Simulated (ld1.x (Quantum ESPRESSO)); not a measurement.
**An odd input for ld1.x (Quantum ESPRESSO) 7.5 (lawrencium)**

Command:

```bash
ld1.x < Lr.in > Lr.out
```

Input:

```
&input
   title='Lr', zed=103., rel=1, dft='PBESOL', iswitch=3, rmax=5.0,
   config='[Rn] 5f14 6d0 7s0 7p0',
   nld=4, rlderiv=2.20, eminld=-9.0, emaxld=5.0, deld=0.04
 /
 &inputp
   pseudotype=2, tm=.true., lloc=0,
   nlcc=.true., new_core_ps=.true.,
   file_pseudopw='Lr.UPF', file_wfcaegen='ae.wfc', file_wfcncgen='nc.wfc', file_beta='beta', file_chi='chi'
 /
4
6P  2  1   6.00   0.00  1.85  1.85  0.0
6D  3  2   0.00   0.00  2.00  2.00  0.0
5F  4  3  14.00   0.00  0.95  0.95  0.0
6S  1  0   2.00   0.00  1.55  1.55  0.0
 &test
   configts(1)='5f14 6s2 6p6 6d0 7s0 7p0'
 /
```

This is an input that runs to its end, with one change: mesh end rmax=5.0.

Problem. How does the run end?

Solution. The program runs through. The occupied levels of the test differ from the all-electron ones by at most 0.00021 Ry (unchanged input: 0.00023 Ry).

```
     4 3     5F   1(14.00)       -2.76121       -2.76100       -0.00021
     1 0     6S   1( 2.00)       -7.13487       -7.13488        0.00001
     2 1     6P   1( 6.00)       -4.07620       -4.07626        0.00006
     3 2     6D   1( 0.00)       -1.73359       -1.73742        0.00384
     2 0     7S   1( 0.00)       -1.85689       -1.93507        0.07819  !
     3 1     7P   1( 0.00)       -1.30924       -1.31212        0.00288

     eps = 8.1E-15  iter = 13

     Etot =  -75078.200843 Ry,  -37539.100422 Ha,-1021490.960898 eV
     Etotps =  -567.193996 Ry,    -283.596998 Ha,   -7717.067447 eV

     Ekin =     338.746572 Ry,     169.373286 Ha,    4608.881904 eV
     Encl =    -885.675773 Ry,    -442.837886 Ha,  -12050.232771 eV
     Ehrt =     383.885614 Ry,     191.942807 Ha,    5223.029853 eV
     Ecxc =    -166.932977 Ry,     -83.466488 Ha,   -2271.238853 eV
     (Ecc =    -112.887664 Ry,     -56.443832 Ha,   -1535.914915 eV)
     Epseu=    -237.217432 Ry,    -118.608716 Ha,   -3227.507580 eV

     ---------------------- End of pseudopotential test ----------------------
```

Run times: of two timed runs behind this, the shorter took 0.87 s of wall time and the longer 3.3 s, on one thread (processor not recorded).
